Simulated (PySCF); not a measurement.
PySCF input file for Ga2(mu-Cl)2(F)4 (Cl2F4Ga2), SMILES [F][Ga]([F])[Cl].[F][Ga]([F])[Cl] (of the two monomers; the molecule is their bridged dimer), neutral, multiplicity 1, r2SCAN/def2-TZVP. The structure is a stationary point at PBE0-D3(BJ)/def2-SVP. The isomer is the one that the SMILES or the coordinates give; other isomers of the formula were not compared.

```python
import numpy as np
from pyscf import gto, scf, dft, lo
from pyscf.data import radii

mol = gto.M(
    atom='''
    Ga    0.00000000    0.00000000    1.60920414
    Ga    0.00000000    0.00000000   -1.60920414
    Cl   -0.00000002    1.66450836    0.00000000
    F     1.52361058    0.00000002    2.43438897
    F    -1.52361058   -0.00000002    2.43438897
    Cl    0.00000002   -1.66450836    0.00000000
    F     1.52361058    0.00000002   -2.43438897
    F    -1.52361058   -0.00000002   -2.43438897
    ''',
    basis='def2-TZVP',
    charge=0,
    spin=0,
    symmetry=True,
    max_memory=1600,
    verbose=4,
)
mf = dft.RKS(mol, xc='r2scan').density_fit(auxbasis='def2-universal-jkfit')
mf.grids.level = 4
mf.conv_tol = 1e-10
mf.max_cycle = 100
mf.kernel()
mf.analyze()

# [left out here: the lines that compute and print the populations, bond orders and multipoles]
```

Log of the run:

```
[...]
MO #288 (B3g #30), energy= 11.0049153636578 occ= 0
MO #289 (B2u #37), energy= 25.0202256607888 occ= 0
MO #290 (Ag #57), energy= 25.1694099728619 occ= 0
MO #291 (B3u #41), energy= 56.8058747842266 occ= 0
MO #292 (B2g #35), energy= 56.8390541040321 occ= 0
MO #293 (Ag #58), energy= 56.9691072985416 occ= 0
MO #294 (B1u #51), energy= 57.0150093801456 occ= 0
 ** Mulliken pop on meta-lowdin orthogonal AOs  **
 ** Mulliken pop  **
pop of  0 Ga 1s           1.99997
pop of  0 Ga 2s           1.99960
pop of  0 Ga 3s           1.99490
pop of  0 Ga 4s           0.69668
pop of  0 Ga 5s           0.01142
pop of  0 Ga 6s           0.00078
pop of  0 Ga 2px          1.99996
pop of  0 Ga 2py          1.99996
pop of  0 Ga 2pz          1.99996
pop of  0 Ga 3px          1.99986
pop of  0 Ga 3py          1.99984
pop of  0 Ga 3pz          1.99984
pop of  0 Ga 4px          0.36076
pop of  0 Ga 4py          0.38468
pop of  0 Ga 4pz          0.38332
pop of  0 Ga 5px          0.01613
pop of  0 Ga 5py          0.01041
pop of  0 Ga 5pz          0.01055
pop of  0 Ga 6px          0.00024
pop of  0 Ga 6py          0.00039
pop of  0 Ga 6pz          0.00022
pop of  0 Ga 3dxy         1.99936
pop of  0 Ga 3dyz         1.99900
pop of  0 Ga 3dz^2        1.99895
pop of  0 Ga 3dxz         1.99775
pop of  0 Ga 3dx2-y2      1.99666
pop of  0 Ga 4dxy         0.00487
pop of  0 Ga 4dyz         0.00409
pop of  0 Ga 4dz^2        0.00397
pop of  0 Ga 4dxz         0.00382
pop of  0 Ga 4dx2-y2      0.00295
pop of  0 Ga 5dxy         0.00276
pop of  0 Ga 5dyz         0.00116
pop of  0 Ga 5dz^2        0.00294
pop of  0 Ga 5dxz         0.00204
pop of  0 Ga 5dx2-y2      0.00087
pop of  0 Ga 6dxy         0.00051
pop of  0 Ga 6dyz         0.00085
pop of  0 Ga 6dz^2        0.00086
pop of  0 Ga 6dxz         0.00045
pop of  0 Ga 6dx2-y2      0.00087
pop of  0 Ga 4f-3         0.00116
pop of  0 Ga 4f-2         0.00155
pop of  0 Ga 4f-1         0.00057
pop of  0 Ga 4f+0         0.00078
pop of  0 Ga 4f+1         0.00228
pop of  0 Ga 4f+2         0.00198
pop of  0 Ga 4f+3         0.00073
pop of  1 Ga 1s           1.99997
pop of  1 Ga 2s           1.99960
pop of  1 Ga 3s           1.99490
pop of  1 Ga 4s           0.69668
pop of  1 Ga 5s           0.01142
pop of  1 Ga 6s           0.00078
pop of  1 Ga 2px          1.99996
pop of  1 Ga 2py          1.99996
pop of  1 Ga 2pz          1.99996
pop of  1 Ga 3px          1.99986
pop of  1 Ga 3py          1.99984
pop of  1 Ga 3pz          1.99984
pop of  1 Ga 4px          0.36076
pop of  1 Ga 4py          0.38468
pop of  1 Ga 4pz          0.38332
pop of  1 Ga 5px          0.01613
pop of  1 Ga 5py          0.01041
pop of  1 Ga 5pz          0.01055
pop of  1 Ga 6px          0.00024
pop of  1 Ga 6py          0.00039
pop of  1 Ga 6pz          0.00022
pop of  1 Ga 3dxy         1.99936
pop of  1 Ga 3dyz         1.99900
pop of  1 Ga 3dz^2        1.99895
pop of  1 Ga 3dxz         1.99775
pop of  1 Ga 3dx2-y2      1.99666
pop of  1 Ga 4dxy         0.00487
pop of  1 Ga 4dyz         0.00409
pop of  1 Ga 4dz^2        0.00397
pop of  1 Ga 4dxz         0.00382
pop of  1 Ga 4dx2-y2      0.00295
pop of  1 Ga 5dxy         0.00276
pop of  1 Ga 5dyz         0.00116
pop of  1 Ga 5dz^2        0.00294
pop of  1 Ga 5dxz         0.00204
pop of  1 Ga 5dx2-y2      0.00087
pop of  1 Ga 6dxy         0.00051
pop of  1 Ga 6dyz         0.00085
pop of  1 Ga 6dz^2        0.00086
pop of  1 Ga 6dxz         0.00045
pop of  1 Ga 6dx2-y2      0.00087
pop of  1 Ga 4f-3         0.00116
pop of  1 Ga 4f-2         0.00155
pop of  1 Ga 4f-1         0.00057
pop of  1 Ga 4f+0         0.00078
pop of  1 Ga 4f+1         0.00228
pop of  1 Ga 4f+2         0.00198
pop of  1 Ga 4f+3         0.00073
pop of  2 Cl 1s           1.99999
pop of  2 Cl 2s           1.99978
pop of  2 Cl 3s           1.81643
pop of  2 Cl 4s           0.00080
pop of  2 Cl 5s           0.00017
pop of  2 Cl 2px          1.99994
pop of  2 Cl 2py          1.99993
pop of  2 Cl 2pz          1.99993
pop of  2 Cl 3px          1.92977
pop of  2 Cl 3py          1.73441
pop of  2 Cl 3pz          1.63921
pop of  2 Cl 4px          0.00078
pop of  2 Cl 4py          0.00057
pop of  2 Cl 4pz          0.00297
pop of  2 Cl 5px          0.00017
pop of  2 Cl 5py          0.00041
pop of  2 Cl 5pz          0.00036
pop of  2 Cl 6px          0.00006
pop of  2 Cl 6py          0.00004
pop of  2 Cl 6pz          0.00018
pop of  2 Cl 3dxy         0.00321
pop of  2 Cl 3dyz         0.00682
pop of  2 Cl 3dz^2        0.00109
pop of  2 Cl 3dxz         0.00061
pop of  2 Cl 3dx2-y2      0.00529
pop of  2 Cl 4dxy         0.00033
pop of  2 Cl 4dyz         0.00038
pop of  2 Cl 4dz^2        0.00006
pop of  2 Cl 4dxz         0.00011
pop of  2 Cl 4dx2-y2      0.00060
pop of  2 Cl 4f-3         0.00020
pop of  2 Cl 4f-2         0.00004
pop of  2 Cl 4f-1         0.00017
pop of  2 Cl 4f+0         0.00005
pop of  2 Cl 4f+1         0.00007
pop of  2 Cl 4f+2         0.00019
pop of  2 Cl 4f+3         0.00014
pop of  3 F 1s            1.99996
pop of  3 F 2s            1.85896
pop of  3 F 3s            0.00159
pop of  3 F 4s            0.00031
pop of  3 F 5s            0.00002
pop of  3 F 2px           1.79364
pop of  3 F 2py           1.92298
pop of  3 F 2pz           1.88815
pop of  3 F 3px           0.00058
pop of  3 F 3py           0.00117
pop of  3 F 3pz           0.00115
pop of  3 F 4px           0.00053
pop of  3 F 4py           0.00022
pop of  3 F 4pz           0.00031
pop of  3 F 3dxy          0.00091
pop of  3 F 3dyz          0.00027
pop of  3 F 3dz^2         0.00070
pop of  3 F 3dxz          0.00183
pop of  3 F 3dx2-y2       0.00148
pop of  3 F 4dxy          0.00012
pop of  3 F 4dyz          0.00004
pop of  3 F 4dz^2         0.00010
pop of  3 F 4dxz          0.00033
pop of  3 F 4dx2-y2       0.00027
pop of  3 F 4f-3          0.00002
pop of  3 F 4f-2          0.00001
pop of  3 F 4f-1          0.00000
pop of  3 F 4f+0          0.00001
pop of  3 F 4f+1          0.00002
pop of  3 F 4f+2          0.00004
pop of  3 F 4f+3          0.00002
pop of  4 F 1s            1.99996
pop of  4 F 2s            1.85896
pop of  4 F 3s            0.00159
pop of  4 F 4s            0.00031
pop of  4 F 5s            0.00002
pop of  4 F 2px           1.79364
pop of  4 F 2py           1.92298
pop of  4 F 2pz           1.88815
pop of  4 F 3px           0.00058
pop of  4 F 3py           0.00117
pop of  4 F 3pz           0.00115
pop of  4 F 4px           0.00053
pop of  4 F 4py           0.00022
pop of  4 F 4pz           0.00031
pop of  4 F 3dxy          0.00091
pop of  4 F 3dyz          0.00027
pop of  4 F 3dz^2         0.00070
pop of  4 F 3dxz          0.00183
pop of  4 F 3dx2-y2       0.00148
pop of  4 F 4dxy          0.00012
pop of  4 F 4dyz          0.00004
pop of  4 F 4dz^2         0.00010
pop of  4 F 4dxz          0.00033
pop of  4 F 4dx2-y2       0.00027
pop of  4 F 4f-3          0.00002
pop of  4 F 4f-2          0.00001
pop of  4 F 4f-1          0.00000
pop of  4 F 4f+0          0.00001
pop of  4 F 4f+1          0.00002
pop of  4 F 4f+2          0.00004
pop of  4 F 4f+3          0.00002
pop of  5 Cl 1s           1.99999
pop of  5 Cl 2s           1.99978
pop of  5 Cl 3s           1.81643
pop of  5 Cl 4s           0.00080
pop of  5 Cl 5s           0.00017
pop of  5 Cl 2px          1.99994
pop of  5 Cl 2py          1.99993
pop of  5 Cl 2pz          1.99993
pop of  5 Cl 3px          1.92977
pop of  5 Cl 3py          1.73441
pop of  5 Cl 3pz          1.63921
pop of  5 Cl 4px          0.00078
pop of  5 Cl 4py          0.00057
pop of  5 Cl 4pz          0.00297
pop of  5 Cl 5px          0.00017
pop of  5 Cl 5py          0.00041
pop of  5 Cl 5pz          0.00036
pop of  5 Cl 6px          0.00006
pop of  5 Cl 6py          0.00004
pop of  5 Cl 6pz          0.00018
pop of  5 Cl 3dxy         0.00321
pop of  5 Cl 3dyz         0.00682
pop of  5 Cl 3dz^2        0.00109
pop of  5 Cl 3dxz         0.00061
pop of  5 Cl 3dx2-y2      0.00529
pop of  5 Cl 4dxy         0.00033
pop of  5 Cl 4dyz         0.00038
pop of  5 Cl 4dz^2        0.00006
pop of  5 Cl 4dxz         0.00011
pop of  5 Cl 4dx2-y2      0.00060
pop of  5 Cl 4f-3         0.00020
pop of  5 Cl 4f-2         0.00004
pop of  5 Cl 4f-1         0.00017
pop of  5 Cl 4f+0         0.00005
pop of  5 Cl 4f+1         0.00007
pop of  5 Cl 4f+2         0.00019
pop of  5 Cl 4f+3         0.00014
pop of  6 F 1s            1.99996
pop of  6 F 2s            1.85896
pop of  6 F 3s            0.00159
pop of  6 F 4s            0.00031
pop of  6 F 5s            0.00002
pop of  6 F 2px           1.79364
pop of  6 F 2py           1.92298
pop of  6 F 2pz           1.88815
pop of  6 F 3px           0.00058
pop of  6 F 3py           0.00117
pop of  6 F 3pz           0.00115
pop of  6 F 4px           0.00053
pop of  6 F 4py           0.00022
pop of  6 F 4pz           0.00031
pop of  6 F 3dxy          0.00091
pop of  6 F 3dyz          0.00027
pop of  6 F 3dz^2         0.00070
pop of  6 F 3dxz          0.00183
pop of  6 F 3dx2-y2       0.00148
pop of  6 F 4dxy          0.00012
pop of  6 F 4dyz          0.00004
pop of  6 F 4dz^2         0.00010
pop of  6 F 4dxz          0.00033
pop of  6 F 4dx2-y2       0.00027
pop of  6 F 4f-3          0.00002
pop of  6 F 4f-2          0.00001
pop of  6 F 4f-1          0.00000
pop of  6 F 4f+0          0.00001
pop of  6 F 4f+1          0.00002
pop of  6 F 4f+2          0.00004
pop of  6 F 4f+3          0.00002
pop of  7 F 1s            1.99996
pop of  7 F 2s            1.85896
pop of  7 F 3s            0.00159
pop of  7 F 4s            0.00031
pop of  7 F 5s            0.00002
pop of  7 F 2px           1.79364
pop of  7 F 2py           1.92298
pop of  7 F 2pz           1.88815
pop of  7 F 3px           0.00058
pop of  7 F 3py           0.00117
pop of  7 F 3pz           0.00115
pop of  7 F 4px           0.00053
pop of  7 F 4py           0.00022
pop of  7 F 4pz           0.00031
pop of  7 F 3dxy          0.00091
pop of  7 F 3dyz          0.00027
pop of  7 F 3dz^2         0.00070
pop of  7 F 3dxz          0.00183
pop of  7 F 3dx2-y2       0.00148
pop of  7 F 4dxy          0.00012
pop of  7 F 4dyz          0.00004
pop of  7 F 4dz^2         0.00010
pop of  7 F 4dxz          0.00033
pop of  7 F 4dx2-y2       0.00027
pop of  7 F 4f-3          0.00002
pop of  7 F 4f-2          0.00001
pop of  7 F 4f-1          0.00000
pop of  7 F 4f+0          0.00001
pop of  7 F 4f+1          0.00002
pop of  7 F 4f+2          0.00004
pop of  7 F 4f+3          0.00002
 [note: PySCF takes these on meta-Lowdin orbitals]
 ** Mulliken atomic charges  **
charge of    0Ga =      1.09678
charge of    1Ga =      1.09678
charge of    2Cl =     -0.14528
charge of    3F =     -0.47575
charge of    4F =     -0.47575
charge of    5Cl =     -0.14528
charge of    6F =     -0.47575
charge of    7F =     -0.47575
Dipole moment(X, Y, Z, Debye): -0.00000,  0.00000, -0.00000
Mulliken charges [ 0.8531  0.8531 -0.1842 -0.3345 -0.3345 -0.1842 -0.3345 -0.3345] spin [0. 0. 0. 0. 0. 0. 0. 0.]
lowdin charges [-0.3277 -0.3277  0.4903 -0.0813 -0.0813  0.4903 -0.0813 -0.0813] spin [0. 0. 0. 0. 0. 0. 0. 0.]
meta_lowdin charges [ 1.0968  1.0968 -0.1453 -0.4757 -0.4757 -0.1453 -0.4757 -0.4757] spin [0. 0. 0. 0. 0. 0. 0. 0.]
IAO charges [ 1.1836  1.1836 -0.167  -0.5083 -0.5083 -0.167  -0.5083 -0.5083] spin [0. 0. 0. 0. 0. 0. 0. 0.]
bond order Ga1-Ga2: Mayer 0.032, Wiberg (Lowdin) 0.249
bond order Ga1-Cl3: Mayer 0.630, Wiberg (Lowdin) 1.120
bond order Ga2-Cl3: Mayer 0.630, Wiberg (Lowdin) 1.120
bond order Ga1-F4: Mayer 1.056, Wiberg (Lowdin) 1.566
bond order Ga1-F5: Mayer 1.056, Wiberg (Lowdin) 1.566
bond order Ga1-Cl6: Mayer 0.630, Wiberg (Lowdin) 1.120
bond order Ga2-Cl6: Mayer 0.630, Wiberg (Lowdin) 1.120
bond order Ga2-F7: Mayer 1.056, Wiberg (Lowdin) 1.566
bond order Ga2-F8: Mayer 1.056, Wiberg (Lowdin) 1.566
dipole / D [-0.  0.  0.] traceless quadrupole (Buckingham) / D A [[-8.9378 -0.      0.    ]
 [-0.     16.9666  0.    ]
 [ 0.      0.     -8.0289]]
ESP charges [ 0.859  0.859 -0.129 -0.365 -0.365 -0.129 -0.365 -0.365]
```

Self-consistency was reached.

Cost: about 70 core-seconds (a rough figure).
